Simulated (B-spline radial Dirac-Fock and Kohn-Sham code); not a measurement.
# Magnetic form factor of the 5f shell of Cf

System: neutral californium, [Rn] 5f10 7s1 7p1 (an excited configuration).

Input of the calculation (task.json; shells as n, l, electrons):

```json
{"items": [{
  "Z": 98,
  "q": 0,
  "cfg": [[1, 0, 2], [2, 0, 2], [2, 1, 6], [3, 0, 2], [3, 1, 6], [3, 2, 10], [4, 0, 2], [4, 1, 6], [4, 2, 10], [4, 3, 14], [5, 0, 2], [5, 1, 6], [5, 2, 10], [5, 3, 10], [6, 0, 2], [6, 1, 6], [7, 0, 1], [7, 1, 1]],
  "A": 251,
  "rrms": 5.8435,
  "do": ["scatter"],
  "s": [0.0, 0.05, 0.1, 0.15, 0.2, 0.25, 0.3, 0.35, 0.4, 0.45, 0.5, 0.6, 0.7, 0.8, 0.9, 1.0, 1.1, 1.2, 1.4, 1.6, 1.8, 2.0, 2.5, 3.0, 3.5, 4.0, 5.0, 6.0],
  "pz": [0, 0.1, 0.15, 0.21, 0.31, 0.46, 0.67, 0.98, 1.4, 2.1, 3.0, 4.5, 6.5, 9.5, 14.0, 20.0, 30.0, 44.0, 64.0, 93.0, 140.0],
  "hv_scatter": [8047.8, 10000, 17479.3, 30000, 50000, 200000, 500000, 1000000]
}]}
```

Run with: `python xray_run.py task.json out`

Calculated with a radial B-spline solver, using configuration-average Dirac-Fock orbitals. ⟨j_K⟩ is the integral of the 5f radial density with the spherical Bessel function j_K(4πsr), s = sin θ/λ.

```csv
s (Å⁻¹),⟨j0⟩,⟨j2⟩,⟨j4⟩,⟨j6⟩
0,1.0000,0.0000,0.0000,0.0000
0.05,0.9694,0.0121,0.0001,0.0000
0.1,0.8850,0.0444,0.0012,0.0000
0.15,0.7643,0.0873,0.0049,0.0002
0.2,0.6276,0.1306,0.0123,0.0010
0.25,0.4916,0.1669,0.0232,0.0028
0.3,0.3676,0.1924,0.0365,0.0057
0.35,0.2612,0.2062,0.0508,0.0099
0.4,0.1746,0.2093,0.0649,0.0151
0.45,0.1073,0.2034,0.0775,0.0212
0.5,0.0574,0.1909,0.0881,0.0276
0.6,-0.0007,0.1538,0.1015,0.0405
0.7,-0.0205,0.1119,0.1045,0.0516
0.8,-0.0193,0.0737,0.0991,0.0596
0.9,-0.0092,0.0431,0.0880,0.0639
1,0.0027,0.0211,0.0738,0.0647
1.1,0.0130,0.0070,0.0589,0.0624
1.2,0.0200,-0.0008,0.0446,0.0579
1.4,0.0248,-0.0040,0.0216,0.0451
1.6,0.0213,0.0004,0.0074,0.0311
```

Radial moments of the shell: ⟨r²⟩ = 1.694, ⟨r⁴⟩ = 6.550, ⟨r⁶⟩ = 55.43 in powers of bohr.
